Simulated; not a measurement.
Species: the uranium ion U1.7+. Configuration: [Xe] 4f14 5d10 5f3 6s1.3 6p6 7s2 (fractional occupations, a model configuration).

Method: Dirac Kohn-Sham, PBEsol, spin-unpolarised, spherical densities, point nucleus; open shells are shared between the two j in proportion to 2j + 1; computed with a radial shooting solver on a logarithmic mesh with Libxc functionals.

Energy parts (eV):
part                       energy
total                  -763939.19
kinetic                 937500.78
electron-nucleus      -1972115.27
Hartree                 283495.52
exchange-correlation    -12820.23

Orbitals (lengths in bohr, moments of r in powers of bohr):
[
 {"orbital": "1s1/2", "occ.": "2", "eigenvalue (eV)": "-115815.0", "<1/r>": "123.0", "<r^4>": "1.955e-07"},
 {"orbital": "2s1/2", "occ.": "2", "eigenvalue (eV)": "-21642.39", "<1/r>": "31.08", "<r^4>": "0.00002655"},
 {"orbital": "2p1/2", "occ.": "2", "eigenvalue (eV)": "-20865.45", "<1/r>": "30.96", "<r^4>": "0.00001521"},
 {"orbital": "2p3/2", "occ.": "4", "eigenvalue (eV)": "-17037.56", "<1/r>": "22.78", "<r^4>": "0.00002873"},
 {"orbital": "3s1/2", "occ.": "2", "eigenvalue (eV)": "-5474.842", "<1/r>": "11.30", "<r^4>": "0.0009450"},
 {"orbital": "3p1/2", "occ.": "2", "eigenvalue (eV)": "-5122.768", "<1/r>": "11.19", "<r^4>": "0.0008024"},
 {"orbital": "3p3/2", "occ.": "4", "eigenvalue (eV)": "-4240.798", "<1/r>": "9.028", "<r^4>": "0.001276"},
 {"orbital": "3d3/2", "occ.": "4", "eigenvalue (eV)": "-3685.100", "<1/r>": "8.933", "<r^4>": "0.0008075"},
 {"orbital": "3d5/2", "occ.": "6", "eigenvalue (eV)": "-3506.222", "<1/r>": "8.497", "<r^4>": "0.0009220"},
 {"orbital": "4s1/2", "occ.": "2", "eigenvalue (eV)": "-1406.706", "<1/r>": "4.841", "<r^4>": "0.01921"},
 {"orbital": "4p1/2", "occ.": "2", "eigenvalue (eV)": "-1248.356", "<1/r>": "4.726", "<r^4>": "0.01958"},
 {"orbital": "4p3/2", "occ.": "4", "eigenvalue (eV)": "-1018.329", "<1/r>": "3.981", "<r^4>": "0.02988"},
 {"orbital": "4d3/2", "occ.": "4", "eigenvalue (eV)": "-766.6704", "<1/r>": "3.802", "<r^4>": "0.03139"},
 {"orbital": "4d5/2", "occ.": "6", "eigenvalue (eV)": "-724.3891", "<1/r>": "3.649", "<r^4>": "0.03529"},
 {"orbital": "4f5/2", "occ.": "6", "eigenvalue (eV)": "-393.6029", "<1/r>": "3.382", "<r^4>": "0.03778"},
 {"orbital": "4f7/2", "occ.": "8", "eigenvalue (eV)": "-382.5885", "<1/r>": "3.325", "<r^4>": "0.03999"},
 {"orbital": "5s1/2", "occ.": "2", "eigenvalue (eV)": "-325.1593", "<1/r>": "2.147", "<r^4>": "0.3482"},
 {"orbital": "5p1/2", "occ.": "2", "eigenvalue (eV)": "-263.7527", "<1/r>": "2.033", "<r^4>": "0.4196"},
 {"orbital": "5p3/2", "occ.": "4", "eigenvalue (eV)": "-209.2343", "<1/r>": "1.758", "<r^4>": "0.6461"},
 {"orbital": "5d3/2", "occ.": "4", "eigenvalue (eV)": "-119.5660", "<1/r>": "1.535", "<r^4>": "1.102"},
 {"orbital": "5d5/2", "occ.": "6", "eigenvalue (eV)": "-111.4795", "<1/r>": "1.478", "<r^4>": "1.253"},
 {"orbital": "6s1/2", "occ.": "1.3", "eigenvalue (eV)": "-63.2706", "<1/r>": "0.9140", "<r^4>": "8.031"},
 {"orbital": "6p1/2", "occ.": "2", "eigenvalue (eV)": "-45.2146", "<1/r>": "0.8138", "<r^4>": "12.67"},
 {"orbital": "6p3/2", "occ.": "4", "eigenvalue (eV)": "-35.8050", "<1/r>": "0.7030", "<r^4>": "21.05"},
 {"orbital": "5f5/2", "occ.": "1.28571", "eigenvalue (eV)": "-19.2746", "<1/r>": "0.9605", "<r^4>": "10.79"},
 {"orbital": "5f7/2", "occ.": "1.71429", "eigenvalue (eV)": "-18.3690", "<1/r>": "0.9378", "<r^4>": "12.01"},
 {"orbital": "7s1/2", "occ.": "2", "eigenvalue (eV)": "-15.0050", "<1/r>": "0.3710", "<r^4>": "238.2"}
]

The highest occupied level is 7s1/2 at -15.005 eV. The density falls to 0.001 e/bohr^3 at r = 4.77 bohr.

The run behind this took 0.14 s of wall time on one thread (processor not recorded).
